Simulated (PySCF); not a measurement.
This PySCF input asks for the NMR shieldings of SMILES C#CC[S@+]1C[CH2][AlH2-]1, C5H9AlS; the geometry comes from GFN2-xTB.

```python
import basis_set_exchange as bse
import numpy as np
from pyscf import gto, dft
from pyscf.prop import nmr

atoms = """
C     2.607313    0.235238    1.658571
C     2.094295    0.304905    0.578520
C     1.416368    0.395564   -0.683992
S    -0.004700    1.560758   -0.611675
C    -0.936294    0.814357    0.773779
C    -1.468821   -0.563278    0.351640
Al   -1.543222   -0.127581   -1.626884
H     3.092129    0.167554    2.586213
H     1.039079   -0.585938   -1.001400
H     2.077471    0.798875   -1.452376
H    -0.273616    0.810037    1.640872
H    -1.747804    1.520227    0.953201
H    -0.743231   -1.332937    0.658923
H    -2.373105   -0.777155    0.935197
H    -0.581918   -0.781635   -2.665895
H    -2.661545    0.837435   -2.106105
"""
names = dict.fromkeys(["C", "S", "Al", "H"], "pcSseg-1")
basis = {el: gto.basis.parse(bse.get_basis(n, elements=[el], fmt="nwchem")) for el, n in names.items()}
mol = gto.M(atom=atoms, basis=basis, charge=0, verbose=0)
mf = dft.RKS(mol, xc="PBE0")
mf.grids.level = 2
mf.grids.alignment = dft.numint.BLKSIZE   # the property module wants whole blocks of grid points
mf.conv_tol = 1e-9
mf.kernel()

calc = nmr.RKS(mf)   # GIAO
C = mf.mo_coeff
Co = C[:, mf.mo_occ > 0]
resp = mf.gen_response(singlet=True, hermi=2)
def vind(x):   # induced exchange potential for any number of trial vectors
    d = np.einsum("pi,xij,qj->xpq", C, 2 * x.reshape(-1, C.shape[1], Co.shape[1]), Co, optimize=True)
    return np.einsum("xpq,pi,qj->xij", resp(d - d.transpose(0, 2, 1)), C, Co, optimize=True).ravel()
mo1, _ = nmr.rhf.solve_mo1(calc, with_cphf=vind)
sigma = calc.kernel(mo1)
for i, s in enumerate(sigma):   # ppm
    w = np.linalg.eigvalsh((s + s.T) / 2)
    print("%2d %-2s iso %8.1f  s11 %8.1f  s22 %8.1f  s33 %8.1f" % (i, mol.atom_pure_symbol(i), w.mean(), *w))
```

Q: What are the results?

A: 
```
 0 C  iso    103.6  s11     29.6  s22     38.4  s33    242.8
 1 C  iso    105.6  s11      5.2  s22     15.0  s33    296.7
 2 C  iso    158.6  s11    136.4  s22    162.1  s33    177.1
 3 S  iso    513.4  s11    404.5  s22    507.3  s33    628.5
 4 C  iso    148.3  s11    119.7  s22    150.6  s33    174.6
 5 C  iso    179.9  s11    155.8  s22    180.5  s33    203.4
 6 Al iso    380.4  s11    365.0  s22    386.0  s33    390.3
 7 H  iso     29.7  s11     24.4  s22     24.8  s33     39.9
 8 H  iso     27.2  s11     22.0  s22     27.0  s33     32.6
 9 H  iso     28.3  s11     22.3  s22     26.9  s33     35.6
10 H  iso     27.7  s11     22.9  s22     26.7  s33     33.5
11 H  iso     28.4  s11     23.3  s22     27.3  s33     34.5
12 H  iso     30.2  s11     25.6  s22     30.0  s33     35.0
13 H  iso     30.7  s11     26.0  s22     27.4  s33     38.8
14 H  iso     27.2  s11     23.4  s22     26.0  s33     32.1
15 H  iso     26.8  s11     23.8  s22     24.8  s33     31.8
```

These numbers come from an equivalent density-fitted implementation of the same equations, which agrees with the script to about 0.01 ppm for H and up to a few tenths of a ppm for heavy atoms, so last digits may differ.

Size and cost of the density-fitted run: 178 basis functions, 49 s wall time on 1 thread of an Arm Neoverse N1, shared host; peak memory 0.82 GiB.
